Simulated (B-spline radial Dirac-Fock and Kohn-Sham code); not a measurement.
## Scattering functions of Pd³⁸⁺

System: Pd³⁸⁺ in the configuration [He] 2s2 2p4.

The computed values come from a radial finite-basis atomic code: Dirac-Fock densities. f₀ is the Fourier transform of the spherical electron density, S the Waller-Hartree incoherent function, and s = sin θ/λ.

| s (Å⁻¹) | f₀ | S |
| --- | --- | --- |
| 0 | 8.000 | 0.000 |
| 0.05 | 7.998 | 0.003 |
| 0.07 | 7.996 | 0.005 |
| 0.08 | 7.995 | 0.007 |
| 0.1 | 7.992 | 0.010 |
| 0.13 | 7.986 | 0.017 |
| 0.16 | 7.980 | 0.026 |
| 0.19 | 7.971 | 0.037 |
| 0.24 | 7.954 | 0.058 |
| 0.3 | 7.928 | 0.091 |
| 0.37 | 7.891 | 0.138 |
| 0.46 | 7.833 | 0.211 |
| 0.57 | 7.745 | 0.321 |
| 0.7 | 7.620 | 0.477 |
| 0.87 | 7.424 | 0.718 |
| 1.08 | 7.137 | 1.066 |
| 1.33 | 6.742 | 1.533 |
| 1.65 | 6.180 | 2.175 |
| 2.04 | 5.455 | 2.962 |
| 2.53 | 4.563 | 3.867 |
| 3.13 | 3.602 | 4.763 |
| 3.88 | 2.689 | 5.545 |
| 4.8 | 1.981 | 6.134 |

f₀ starts at the number of electrons, 8, and has fallen to half at s ≈ 2.88 Å⁻¹. The sum of ⟨r²⟩ over the electrons is 0.1088 bohr².
